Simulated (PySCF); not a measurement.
**Dipole response of Fr (francium, neutral)**

[Rn] 7s1, 2S determinant. Calculation: PySCF 2.14, in aug-cc-pVDZ-X2C; the spin-free X2C one-electron Hamiltonian (Gaussian nucleus). Coupled (time-dependent) response in atomic units; α is the mean over directions. A double-zeta set is small for polarisabilities.

```csv
method,mean α (bohr³),C₆ (like pair),S(−4)
UHF,521.9,10390,221200
PBE,377.4,6676,111200
PBE0,408.0,7439,130000
```

S(−4) is the Cauchy moment in α(ω) = α(0) + S(−4) ω² + …

Reference α: 317.8 ± 2.4 bohr³ (recommended; Schwerdtfeger and Nagle, table of static dipole polarizabilities (2023 update)).

Hartree-Fock lies above the reference because it lacks correlation, which contracts the outer shell.

α(iu) at PBE0:

| u (hartree) | α(iu) (bohr³) |
| --- | --- |
| 0 | 408.0 |
| 0.0500 | 230.9 |
| 0.100 | 107.9 |
| 0.200 | 43.05 |
| 0.300 | 26.18 |
| 0.500 | 14.22 |
| 0.750 | 8.228 |
| 1.00 | 5.281 |
| 1.50 | 2.638 |
| 2.00 | 1.556 |
| 3.00 | 0.7182 |
| 5.00 | 0.2644 |

Spin-orbit coupling, which splits the p, d and f shells strongly at this Z, is absent.
